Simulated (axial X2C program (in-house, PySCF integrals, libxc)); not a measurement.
**Working with the constants of BeAt⁻**

A bond curve at the CCSD(T) level, 2c, was computed with an in-house all-electron X2C program for linear molecules (integrals from PySCF) (basis At dyall-acv3z [13s15p11d6f1g], Be dyall-av3z [9s9p4d2f] (cores contracted in-house)) for the state Ω = 0 (closed shell). Its fit gives Re = 2.6314 Å, ωe = 251.7 cm⁻¹, ωexe = 4.11 cm⁻¹ and αe = 5.865e-03 cm⁻¹; the masses are 209.9871 and 9.0122 u. Two-component means X2C with spin–orbit coupling and atomic mean-field Coulomb and Gaunt terms.

Correlated methods: 10 electrons correlated (number of frozen shells: At 5 s, 4 p, 3 d, 1 f; Be 1 s), 274 virtual spin orbitals or spinors in MP2, 90 natural virtuals in coupled cluster.

Q: Find the reduced mass, Be and the force constant.

A: From the CCSD(T) values: μ = 8.6413 u. Be = 16.8576/(μ Re²) = 0.2817 cm⁻¹. k = 5.8918×10⁻⁷ μ ωe² = 0.323 mdyn/Å.

Q: Estimate De from a Morse curve and compare with the computed well depth of 0.661 eV to At- + Be.

A: De(Morse) = ωe²/(4ωexe) = 0.478 eV against 0.661 eV computed, a ratio of 0.72. The extrapolation falls short: long-range attraction (ionic or ion–induced dipole) or a change of character along the curve can cause this.

Q: Where do the fundamental and the first overtone lie?

A: ν(1←0) = ωe − 2ωexe = 243.5 cm⁻¹; ν(2←0) = 2ωe − 6ωexe = 478.7 cm⁻¹.

Q: Give B0, the J = 1←0 line in GHz and the most populated J at 300 K (kT = 208.5 cm⁻¹).

A: B0 = Be − αe/2 = 0.2788 cm⁻¹; 2B0 = 16.72 GHz; J(max) ≈ √(kT/2B0) − 1/2 = 18.8, so J = 19.

Q: A Morse curve ties αe to the other constants (Pekeris). How well does that hold?

A: αe(Morse) = 6Be²/ωe × (√(ωexe/Be) − 1) = 5.335e-03 cm⁻¹; the CCSD(T) curve gives 5.865e-03 cm⁻¹, a ratio of 0.91.

The state is a single determinant with fixed occupations, the lowest that a limited PBE0 search found. De is counted from the lowest determinant-based energies of the atoms at the same level, without counterpoise correction. CCSD and (T) use frozen natural virtuals with an MP2 correction for the truncation; (T) itself is uncorrected, so its De runs slightly low. With the outer-core shells frozen, correlated bond lengths of heavy atoms tend to come out a few hundredths of an ångström too long.

Timing: the calculation behind this (2 atoms in its input) needed 23 s on one thread of Arm Neoverse V2. The host was shared with other jobs.
